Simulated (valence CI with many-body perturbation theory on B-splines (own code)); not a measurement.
# Energy levels of Sg LVI

Computed by relativistic CI+MBPT: five valence electrons over a frozen Dirac-Fock core [Kr] 4d10, radial functions for each j: 7 s, 7 p, 7 d, 7 f, 4 g, 2 h, with the one-electron correlation potential Σ1 (screened to all orders), the two-electron term Σ2, the three-electron term Σ3, Breit, model QED; selected single and double excitations, second order for the rest, scaled by the run's own slope (own B-spline code, finite nucleus).

No measured spectrum was set against this ion. As an estimate, large intervals hold to a few tenths of a per cent, small ones and those within an open d or f shell to about a per cent. Among the levels kept, up to 920 cm⁻¹ of a level comes from second order outside the variational space, and about a tenth of that is noise between levels of different J, which matters for small intervals. Only levels of the ground parity were solved; by the run's estimate the other parity begins above the list, which can be wrong where configurations are misplaced. The start configuration was taken from a lighter ion of the sequence.

Levels 1 to 45 of 193, with energies above the lowest level, (4f5/2^5) J=5/2. "Leading %" is the weight of the configuration and term that name the level; weights of strongly mixed levels are sums over their largest components and can fall short. In the jj column 3d3/2^4 stands for four electrons in 3d with j = 3/2. Lifetimes count E1, E2, E3, M1 and M2 decay at the calculated energies, and are blank where another channel may lead or the interval is too uncertain; long ones can be off by a factor of two.

```tsv
No.	Configuration	Term	J	E (cm⁻¹)	Leading %	Lifetime	Second component	g	Leading jj
1	4f5	4G°	5/2	0	34		22 % 4f5 2F°	0.770	4f5/2^5 (97 %)
2	4f5	4G°	7/2	216420	39	2.65 μs	37 % 4f5 6H°	0.982	4f5/2^4 4f7/2 (98 %)
3	4f5	6H°	5/2	229580	30	3.09 μs	15 % 4f5 4D°	0.908	4f5/2^4 4f7/2 (96 %)
4	4f5	4F°	3/2	237760	38	5.07 μs	29 % 4f5 6F°	0.831	4f5/2^4 4f7/2 (98 %)
5	4f5	4D°	1/2	256750	36	3.00 ms	33 % 4f5 6F°	-0.018	4f5/2^4 4f7/2 (96 %)
6	4f5	2L°	15/2	262620	30		23 % 4f5 2K°	0.986	4f5/2^4 4f7/2 (98 %)
7	4f5	2H°	9/2	272600	24	279 μs	18 % 4f5 6H°	0.999	4f5/2^4 4f7/2 (94 %)
8	4f5	2I°	11/2	285520	20	31.2 ms	20 % 4f5 4I°	0.993	4f5/2^4 4f7/2 (96 %)
9	4f5	2K°	13/2	291660	23	4.79 ms	21 % 4f5 4L°	0.985	4f5/2^4 4f7/2 (95 %)
10	4f5	2G°	7/2	309170	20	47.9 μs	14 % 4f5 6F°	1.047	4f5/2^4 4f7/2 (89 %)
11	4f5	2H°	9/2	333850	18	218 μs	17 % 4f5 2G°	1.053	4f5/2^4 4f7/2 (90 %)
12	4f5	2D°	5/2	351670	19	23.2 μs	18 % 4f5 2F°	1.214	4f5/2^4 4f7/2 (93 %)
13	4f5	2H°	11/2	364360	24	371 μs	20 % 4f5 4G°	1.078	4f5/2^4 4f7/2 (90 %)
14	4f5	4P°	3/2	373220	26	128 μs	21 % 4f5 2P°	1.461	4f5/2^4 4f7/2 (96 %)
15	4f5	6H°	9/2	465010	40	1.44 μs	20 % 4f5 4G°	1.041	4f5/2^3 4f7/2^2 (94 %)
16	4f5	4D°	7/2	472760	28	34.0 μs	22 % 4f5 2F°	1.230	4f5/2^4 4f7/2 (88 %)
17	4f5	6F°	5/2	476150	34	1.33 μs	25 % 4f5 2F°	0.917	4f5/2^3 4f7/2^2 (96 %)
18	4f5	4M°	15/2	484670	35	3.00 μs	32 % 4f5 4I°	1.049	4f5/2^3 4f7/2^2 (98 %)
19	4f5	6F°	7/2	487810	22	1.76 μs	18 % 4f5 2G°	1.065	4f5/2^3 4f7/2^2 (90 %)
20	4f5	4F°	3/2	489110	45	2.03 μs	32 % 4f5 6F°	0.772	4f5/2^3 4f7/2^2 (97 %)
21	4f5	6H°	11/2	490280	40	2.83 μs	23 % 4f5 4K°	1.044	4f5/2^3 4f7/2^2 (92 %)
22	4f5	2P°	1/2	492770	48	1.96 μs	45 % 4f5 6F°	0.178	4f5/2^3 4f7/2^2 (95 %)
23	4f5	4L°	13/2	497620	31	3.30 μs	28 % 4f5 6H°	1.044	4f5/2^3 4f7/2^2 (94 %)
24	4f5	4M°	17/2	501640	51	4.18 μs	20 % 4f5 2L°	1.016	4f5/2^3 4f7/2^2 (99 %)
25	4f5	4F°	5/2	514640	18	2.16 μs	17 % 4f5 4P°	1.163	4f5/2^3 4f7/2^2 (91 %)
26	4f5	4G°	7/2	521710	37	3.82 μs	16 % 4f5 4H°	0.976	4f5/2^3 4f7/2^2 (94 %)
27	4f5	6F°	9/2	525520	27	3.57 μs	23 % 4f5 4I°	1.079	4f5/2^3 4f7/2^2 (90 %)
28	4f5	4L°	15/2	532250	47	6.29 μs	22 % 4f5 4K°	1.002	4f5/2^3 4f7/2^2 (97 %)
29	4f5	2N°	19/2	534510	38	2.15 ms	27 % 4f5 4M°	1.023	4f5/2^3 4f7/2^2 (97 %)
30	4f5	2N°	21/2	534650	46	40900 s	35 % 4f5 2O°	1.025	4f5/2^3 4f7/2^2 (99 %)
31	4f5	4P°	3/2	535740	38	4.34 μs	22 % 4f5 6P°	1.591	4f5/2^3 4f7/2^2 (96 %)
32	4f5	4H°	9/2	536970	34	5.26 μs	21 % 4f5 4G°	1.034	4f5/2^3 4f7/2^2 (95 %)
33	4f5	2M°	17/2	541550	52	3.38 ms	28 % 4f5 2L°	0.995	4f5/2^3 4f7/2^2 (99 %)
34	4f5	2H°	11/2	542620	25		23 % 4f5 4I°	1.003	4f5/2^3 4f7/2^2 (96 %)
35	4f5	4K°	13/2	543480	31	5.71 μs	25 % 4f5 2K°	1.000	4f5/2^3 4f7/2^2 (97 %)
36	4f5	2K°	13/2	549910	32	8.74 μs	23 % 4f5 4K°	1.010	4f5/2^3 4f7/2^2 (97 %)
37	4f5	4I°	9/2	559410	23	3.36 μs	21 % 4f5 4F°	1.042	4f5/2^3 4f7/2^2 (96 %)
38	4f5	6F°	11/2	559570	26		23 % 4f5 4G°	1.124	4f5/2^3 4f7/2^2 (85 %)
39	4f5	4G°	5/2	564800	38	6.79 μs	25 % 4f5 4F°	0.848	4f5/2^3 4f7/2^2 (94 %)
40	4f5	2K°	15/2	575620	41	14.5 μs	23 % 4f5 2L°	1.061	4f5/2^3 4f7/2^2 (97 %)
41	4f5	2F°	7/2	578330	24	4.81 μs	23 % 4f5 4F°	1.130	4f5/2^3 4f7/2^2 (93 %)
42	4f5	4G°	5/2	584680	42	2.36 μs	20 % 4f5 6P°	1.066	4f5/2^3 4f7/2^2 (96 %)
43	4f5	2H°	11/2	588330	34		23 % 4f5 2I°	0.980	4f5/2^3 4f7/2^2 (96 %)
44	4f5	2D°	3/2	595740	30	4.67 μs	18 % 4f5 4F°	1.233	4f5/2^3 4f7/2^2 (97 %)
45	4f5	4H°	7/2	595750	34	9.00 μs	29 % 4f5 2G°	0.877	4f5/2^3 4f7/2^2 (96 %)
```

Where two levels of one J and parity lie close, their mixing, g and order are uncertain.

The ionisation energy to 4f4 3H_4 of the next ion comes out as 3262.9 eV. All 193 levels together are meant to be complete up to 1352300 cm⁻¹.

Timing: the calculation behind this took 6 min on one thread of Intel Xeon at 2.3 GHz. The host was shared with other jobs.
